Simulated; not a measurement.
Species: Cd V. Configuration: [Kr] 4d6 4f2 (not the ground configuration). Method: non-relativistic Kohn-Sham, TPSS, spin-unpolarised, spherical densities, point nucleus; meta-GGA in the generalised Kohn-Sham scheme; relativity is left out, which matters for an element this heavy; computed with a radial shooting solver on a logarithmic mesh with Libxc functionals.

Local quantities along the radius. ELF = 1/(1 + alpha^2) is the electron localisation function; alpha = (tau - tau_W)/tau_unif compares the Pauli kinetic energy density with that of the uniform gas; s = |grad rho|/(2 (3 pi^2)^(1/3) rho^(4/3)) is the reduced gradient.

| r (bohr) | ELF | alpha | s |
|---|---|---|---|
| 0.001845 | 1.000 | 0.02106 | 0.3856 |
| 0.002131 | 1.000 | 0.02185 | 0.3891 |
| 0.002461 | 0.999 | 0.02280 | 0.3932 |
| 0.00282 | 0.999 | 0.02389 | 0.3977 |
| 0.003256 | 0.999 | 0.02528 | 0.4031 |
| 0.003761 | 0.999 | 0.02699 | 0.4095 |
| 0.004343 | 0.999 | 0.02911 | 0.4170 |
| 0.005016 | 0.999 | 0.03177 | 0.4258 |
| 0.005747 | 0.999 | 0.03495 | 0.4355 |
| 0.006637 | 0.998 | 0.03925 | 0.4475 |
| 0.007665 | 0.998 | 0.04489 | 0.4616 |
| 0.008852 | 0.997 | 0.05243 | 0.4782 |
| 0.01014 | 0.996 | 0.06204 | 0.4965 |
| 0.01171 | 0.994 | 0.07613 | 0.5193 |
| 0.01353 | 0.991 | 0.09630 | 0.5459 |
| 0.01562 | 0.984 | 0.1260 | 0.5767 |
| 0.01804 | 0.972 | 0.1710 | 0.6115 |
| 0.02067 | 0.947 | 0.2362 | 0.6470 |
| 0.02387 | 0.894 | 0.3436 | 0.6841 |
| 0.02757 | 0.792 | 0.5117 | 0.7134 |
| 0.03184 | 0.633 | 0.7616 | 0.7210 |
| 0.03648 | 0.469 | 1.065 | 0.6907 |
| 0.04212 | 0.348 | 1.370 | 0.6049 |
| 0.04865 | 0.311 | 1.487 | 0.4769 |
| 0.05618 | 0.360 | 1.334 | 0.3557 |
| 0.06489 | 0.481 | 1.040 | 0.2886 |
| 0.07434 | 0.615 | 0.7914 | 0.2837 |
| 0.08585 | 0.717 | 0.6286 | 0.3241 |
| 0.09915 | 0.753 | 0.5726 | 0.3908 |
| 0.1145 | 0.718 | 0.6274 | 0.4657 |
| 0.1312 | 0.604 | 0.8099 | 0.5214 |
| 0.1515 | 0.429 | 1.154 | 0.5209 |
| 0.175 | 0.319 | 1.462 | 0.4208 |
| 0.2021 | 0.348 | 1.369 | 0.2795 |
| 0.2334 | 0.502 | 0.9952 | 0.2169 |
| 0.2674 | 0.664 | 0.7108 | 0.2515 |
| 0.3088 | 0.758 | 0.5654 | 0.3505 |
| 0.3566 | 0.763 | 0.5571 | 0.4876 |
| 0.4118 | 0.656 | 0.7249 | 0.6471 |
| 0.4718 | 0.405 | 1.212 | 0.7590 |
| 0.5449 | 0.195 | 2.032 | 0.6534 |
| 0.6293 | 0.225 | 1.855 | 0.3395 |
| 0.7268 | 0.492 | 1.016 | 0.2252 |
| 0.8394 | 0.715 | 0.6315 | 0.3121 |
| 0.9616 | 0.761 | 0.5601 | 0.4561 |
| 1.111 | 0.708 | 0.6422 | 0.6326 |
| 1.283 | 0.558 | 0.8898 | 0.8438 |
| 1.481 | 0.327 | 1.436 | 1.095 |
| 1.697 | 0.138 | 2.497 | 1.334 |
| 1.96 | 0.048 | 4.473 | 1.483 |
| 2.263 | 0.021 | 6.752 | 1.454 |
| 2.614 | 0.015 | 8.199 | 1.405 |
| 3.019 | 0.012 | 9.206 | 1.570 |
| 3.459 | 0.009 | 10.80 | 1.986 |
| 3.994 | 0.005 | 14.18 | 2.750 |
| 4.613 | 0.002 | 21.18 | 4.093 |
| 5.327 | 0.001 | 36.99 | 6.628 |
| 6.104 | 0.000 | 74.58 | 11.37 |
| 7.049 | 0.000 | 194.5 | 22.22 |
| 8.141 | 0.000 | 653.6 | 48.78 |

On this mesh the ELF has minima near r = 0.049, 0.17, 0.54 bohr, which separate the shells, and maxima near 0.099 (0.75), 0.36 (0.76), 0.96 (0.76).

Self-consistent cycle (total energy in hartree, residual of the potential): 1: -5448.595745, 1e+01; 2: -5456.690542, 6e+00; 3: -5459.330575, 8e-01; 4: -5459.327149, 6e-01; 5: -5459.372568, 8e-02; 6: -5459.374005, 6e-03; 7: -5459.374011, 6e-04; 8: -5459.374011, 2e-04; 9: -5459.374011, 4e-06.

The calculation behind this took 0.12 s (wall time) on one thread (processor not recorded).
